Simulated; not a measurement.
Species: Cd V. Configuration: [Ar] 3d10 4s2 4p5 4d8 5p1 (not the ground configuration).

Method: scalar-relativistic Kohn-Sham, PBEsol, spin-polarised, spherical densities, point nucleus; open shells are filled with parallel spins first (spin-orbit coupling, left out, can overturn this in heavy ions); computed with a radial shooting solver on a logarithmic mesh with Libxc functionals.

Energy parts (eV):
| part | energy |
|---|---|
| total | -151963.917 |
| kinetic | 158130.150 |
| electron-nucleus | -364747.001 |
| Hartree | 58718.984 |
| exchange-correlation | -4066.050 |

Orbitals (lengths in bohr, moments of r in powers of bohr; r(max) is where P^2 peaks):
orbital  occ.  eigenvalue (eV)   <1/r>   r(max)      <r>      <r^4>
1s up       1        -26578.87   50.62  0.01969  0.03041  4.069e-06
1s down     1        -26578.55   50.62  0.01969  0.03041  4.069e-06
2s up       1        -4003.027   11.52   0.1113   0.1317  0.0007182
2s down     1        -4002.329   11.52   0.1113   0.1317  0.0007180
2p up       3        -3599.473   11.11  0.08899   0.1149  0.0005151
2p down     3        -3598.789   11.11  0.08899   0.1149  0.0005150
3s up       1        -799.3565   4.062   0.3239   0.3584    0.03304
3s down     1        -798.7554   4.062   0.3240   0.3584    0.03297
3p up       3        -667.0089   3.870   0.3171   0.3571    0.03519
3p down     3        -666.3334   3.870   0.3172   0.3570    0.03507
3d up       5        -459.7938   3.644   0.2655   0.3346    0.03304
3d down     5        -458.9658   3.644   0.2656   0.3344    0.03287
4s up       1        -169.4051   1.601   0.7903   0.8644      1.051
4s down     1        -166.2352   1.601   0.7897   0.8645      1.055
4p up       3        -129.5389   1.459   0.8362   0.9317      1.491
4p down     2        -126.3916   1.458   0.8360   0.9326      1.501
4d up       5         -70.9300   1.186   0.9398    1.114      3.527
4d down     3         -67.9323   1.182   0.9413    1.118      3.611
4f up       0         -21.5544  0.5383    1.953    2.373      85.84
5s up       0         -48.3040  0.6373    1.892    2.056      31.66
5s down     0         -46.0488  0.6330    1.900    2.069      32.58
5p up       1         -38.3824  0.5578    2.138    2.331      52.92
5p down     0         -36.2553  0.5525    2.156    2.351      54.90

The highest occupied level is 5p up at -38.382 eV. The configuration is held as typed, so some empty levels lie below it. The density falls to 0.001 e/bohr^3 at r = 3.48 bohr.

Run on one thread of a shared host, so times are rough (Arm Neoverse V2): 0.21 s of CPU time, 0.21 s wall, 14 iterations on 2476 mesh points.
